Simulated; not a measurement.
Minus the highest occupied eigenvalue as an estimate of the ionisation energy, Fr40+ to Fr59+. The LB94 potential has the -1/r tail that LDA and GGA lack but no energy functional. Calculated with a radial shooting solver on a logarithmic mesh with Libxc functionals: scalar-relativistic Kohn-Sham, LB94 model potential, spin-polarised, spherical densities, finite nucleus; open shells are filled with parallel spins first (spin-orbit coupling, left out, can overturn this in heavy ions); Fermi nuclear charge, rms radius 5.6951 fm.

species      configuration     HOMO  -e(HOMO) (eV)  <r> (bohr)  IE, NIST (eV)       kind
Fr40+        [Kr] 4d10 4f1    4f up         1779.0       0.326           1810     theory
Fr41+            [Kr] 4d10       4d         2133.9       0.348           2119     theory
Fr42+             [Kr] 4d9  4d down         2199.1       0.345           2182     theory
Fr43+             [Kr] 4d8  4d down         2264.9       0.343           2247     theory
Fr44+             [Kr] 4d7  4d down         2331.2       0.341           2317     theory
Fr45+             [Kr] 4d6  4d down         2398.2       0.338           2384     theory
Fr46+             [Kr] 4d5    4d up         2475.2       0.337           2450     theory
Fr47+             [Kr] 4d4    4d up         2543.6       0.335           2564     theory
Fr48+             [Kr] 4d3    4d up         2612.5       0.332           2631     theory
Fr49+             [Kr] 4d2    4d up         2682.1       0.330           2706     theory
Fr50+             [Kr] 4d1    4d up         2752.2       0.328           2774     theory
Fr51+                 [Kr]       4p         3115.9       0.330           3049     theory
Fr52+    [Ar] 3d10 4s2 4p5  4p down         3186.4       0.328           3115     theory
Fr53+    [Ar] 3d10 4s2 4p4  4p down         3257.5       0.326           3190     theory
Fr54+    [Ar] 3d10 4s2 4p3    4p up         3335.1       0.325           3257     theory
Fr55+    [Ar] 3d10 4s2 4p2    4p up         3407.0       0.323           3556     theory
Fr56+    [Ar] 3d10 4s2 4p1    4p up         3479.5       0.322           3635     theory
Fr57+        [Ar] 3d10 4s2       4s         3863.1       0.309           3828     theory
Fr58+        [Ar] 3d10 4s1    4s up         3941.0       0.308           3907  semi-emp.
Fr59+            [Ar] 3d10       3d         6405.6       0.144           6365     theory

Reference values: NIST Atomic Spectra Database (exp. = measured, semi-emp. = semi-empirical, theory = theoretical value adopted there). Open shells are spherical and high-spin; term and fine-structure splittings are not resolved. Spin-orbit splitting is averaged out at the scalar-relativistic level.

Run times: 20 timed runs behind this took 0.21 to 0.3 s of wall time each (median 0.26 s), on one thread (processor not recorded).
